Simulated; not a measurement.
Es85+, configuration [Ne] 3s2 3p2 (the NIST ground configuration). All-electron calculation, Dirac Kohn-Sham, BLYP, spin-unpolarised, spherical densities, finite nucleus; open shells fill j = l - 1/2 first; Fermi nuclear charge, rms radius 5.85 fm (estimated from 0.836 A^(1/3) + 0.57 fm). Program: a radial shooting solver on a logarithmic mesh with Libxc functionals.

Unscreened Slater integrals over Kohn-Sham orbitals (hartree). Large and small components are both included. Empty in this configuration: 3p3/2.

F0(3p1/2,3p1/2): 7.9165
F0(3p1/2,3s1/2): 7.5684
G1(3p1/2,3s1/2): 4.5216
F0(3p1/2,2p3/2): 10.193
G2(3p1/2,2p3/2): 1.1690
F0(3p1/2,2p1/2): 10.821
G0(3p1/2,2p1/2): 1.4042
F0(3p1/2,3p3/2): 7.3280
G2(3p1/2,3p3/2): 3.2709
F0(3s1/2,3s1/2): 7.2997
F0(3s1/2,2p3/2): 9.4521
G1(3s1/2,2p3/2): 1.0048
F0(3s1/2,2p1/2): 9.9246
G1(3s1/2,2p1/2): 1.0215
F0(3s1/2,3p3/2): 7.0732
G1(3s1/2,3p3/2): 4.4889
F0(2p3/2,2p3/2): 17.958
F2(2p3/2,2p3/2): 8.5175
F0(2p3/2,2p1/2): 19.965
G2(2p3/2,2p1/2): 7.9236
F0(2p3/2,3p3/2): 9.1209
F2(2p3/2,3p3/2): 2.4675
G0(2p3/2,3p3/2): 1.0111
G2(2p3/2,3p3/2): 1.1049
F0(2p1/2,2p1/2): 23.153
F0(2p1/2,3p3/2): 9.5698
G2(2p1/2,3p3/2): 1.0688
F0(3p3/2,3p3/2): 6.8889
F2(3p3/2,3p3/2): 3.3795

The run behind this took 0.04 s (wall time) on one thread (processor not recorded).
